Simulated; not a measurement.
Results of a calculation; reference values are marked as such.
Species: the astatine ion At80+. Configuration: [He] 2s2 2p1.

Code: a radial shooting solver on a logarithmic mesh with Libxc functionals. Model: scalar-relativistic Kohn-Sham, LDA (Slater exchange, Perdew-Wang correlation), spin-polarised, spherical densities, point nucleus; open shells are filled with parallel spins first (spin-orbit coupling, left out, can overturn this in heavy ions).

Energy parts (hartree):
part                       energy
total                 -10894.7099
kinetic                13548.4049
electron-nucleus      -24678.2273
Hartree                  320.1972
exchange-correlation     -85.0847

Orbitals (lengths in bohr, moments of r in powers of bohr; <r^-3> diverges for s and p1/2; r(90%) holds 90 % of the orbital's charge):
1s up: occ. 1; eigenvalue (hartree) -3898.580; r(90%) 0.0280; <r> 0.01524
1s down: occ. 1; eigenvalue (hartree) -3897.535; r(90%) 0.0280; <r> 0.01524
2s up: occ. 1; eigenvalue (hartree) -966.0113; r(90%) 0.0963; <r> 0.06215
2s down: occ. 1; eigenvalue (hartree) -964.2234; r(90%) 0.0964; <r> 0.06219
2p up: occ. 1; eigenvalue (hartree) -876.3275; r(90%) 0.0912; <r^-3> 37550; <r> 0.05620
2p down: occ. 0; eigenvalue (hartree) -874.2818; r(90%) 0.0913; <r^-3> 37490; <r> 0.05626

The highest occupied level is 2p up at -23846 eV. For comparison, the ionisation energy in NIST's Atomic Spectra Database is 26090 eV (theoretical). In exact Kohn-Sham theory the highest level is minus the ionisation energy, but local and semilocal functionals leave it too shallow, through self-interaction and a potential that decays too fast; potentials with the right tail come closer. The density falls to 0.001 e/bohr^3 at r = 0.25 bohr. Summed over all electrons, <r^2> = 0.01364 bohr^2, which gives a Langevin (diamagnetic) susceptibility term of -0.0108 x 10^-6 cm^3/mol. Spin moment in Bohr magnetons: 1.

The run behind this took 0.09 s of wall time on one thread (processor not recorded).
